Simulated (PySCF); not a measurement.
A species of formula C5H6F2O has this rotational fingerprint, computed with wB97X-D/def2-SVPD in PySCF (dipole) on a GFN2-xTB geometry, gas phase:

| Property | Result |
| --- | --- |
| Rotational constants | A = 4035, B = 1389, C = 1106 MHz |
| Dipole components | \|μa\| = 2.61 D, \|μb\| = 0.37 D, \|μc\| = 1.72 D |
| Inertial defect | -31.97 u·Å² |
| κ | -0.81 |

**Question.** Which structure is it? (One computed conformer of each.)
A. `[F:1][CH:2]([F:3])[C@H:4]1[CH:5]=[CH:6][CH2:7][O:8]1` with F1–C2–C4–C5 -41°
B. `[F:1][CH2:2][C:3]1=[CH:4][CH2:5][O:6][C@H:7]1[F:8]` with F1–C2–C3–C4 6°, C3–C4–C5–O6 7°, C4–C5–O6–C7 -14°, C5–O6–C7–F8 -102°, C2–C3–C7–O6 173°
C. `[F:1][CH:2]([F:3])/[CH:4]=[CH:5]/[C@@H:6]1[CH2:7][O:8]1` with F1–C2–C4–C5 3°, C4–C5–C6–C7 61°
D. `[CH2:1]=[CH:2]/[CH:3]=[CH:4]\[O:5][CH:6]([F:7])[F:8]` with C1–C2–C3–C4 180°, C3–C4–O5–C6 168°, C4–O5–C6–F7 154°
E. `[CH2:1]=[C:2]1[CH2:3][C@@H:4]1[O:5][CH:6]([F:7])[F:8]` with C3–C4–O5–C6 -142°, C4–O5–C6–F7 84°
F. `[CH2:1]=[C:2]=[CH:3][CH2:4][O:5][CH:6]([F:7])[F:8]` with C2–C3–C4–O5 111°, C3–C4–O5–C6 -70°, C4–O5–C6–F7 162°

**Answer.** E. It is C=C1C[C@@H]1OC(F)F, an asymmetric top, point group C1. The candidates at the same level (rigid rotor, commonest isotopes):

```json
{"SMILES": "FCC1=CCO[C@H]1F", "A (MHz)": "3510", "B (MHz)": "1550", "C (MHz)": "1170", "μa (D)": "0.44", "μb (D)": "1.16", "μc (D)": "0.76", "Δ (u·Å²)": "-38.14", "point group": "C1", "rotor": "asymmetric top"}
{"SMILES": "C=C=CCOC(F)F", "A (MHz)": "3548", "B (MHz)": "1090", "C (MHz)": "1003", "μa (D)": "3.66", "μb (D)": "0.13", "μc (D)": "0.12", "Δ (u·Å²)": "-102.32", "point group": "C1", "rotor": "near-prolate asymmetric top"}
{"SMILES": "C=C/C=C\\OC(F)F", "A (MHz)": "5552", "B (MHz)": "843.3", "C (MHz)": "815.4", "μa (D)": "1.22", "μb (D)": "1.66", "μc (D)": "1.65", "Δ (u·Å²)": "-70.49", "point group": "C1", "rotor": "near-prolate asymmetric top"}
{"SMILES": "C=C1C[C@@H]1OC(F)F", "A (MHz)": "4035", "B (MHz)": "1389", "C (MHz)": "1106", "μa (D)": "2.61", "μb (D)": "0.37", "μc (D)": "1.72", "Δ (u·Å²)": "-31.97", "point group": "C1", "rotor": "asymmetric top"}
{"SMILES": "FC(F)/C=C/[C@@H]1CO1", "A (MHz)": "5238", "B (MHz)": "950.7", "C (MHz)": "876.7", "μa (D)": "1.61", "μb (D)": "0.85", "μc (D)": "0.17", "Δ (u·Å²)": "-51.62", "point group": "C1", "rotor": "near-prolate asymmetric top"}
{"SMILES": "FC(F)[C@H]1C=CCO1", "A (MHz)": "4096", "B (MHz)": "1518", "C (MHz)": "1481", "μa (D)": "1.77", "μb (D)": "0.47", "μc (D)": "0.35", "Δ (u·Å²)": "-115.02", "point group": "C1", "rotor": "near-prolate asymmetric top"}
```

`FC(F)/C=C/[C@@H]1CO1` has B 32 % too low; `FCC1=CCO[C@H]1F` has A 13 % too low; `C=C=CCOC(F)F` has B 22 % too low; `C=C/C=C\OC(F)F` has B 39 % too low; `FC(F)[C@H]1C=CCO1` has C 34 % too high. No structure here is proved a minimum.

Time and hardware: 6 timed runs behind this (TDDFT wB97X-D/def2-SVPD; inputs of 14 atoms) took 27 to 62 s of wall time each (median 47 s), on one thread (processor not recorded).
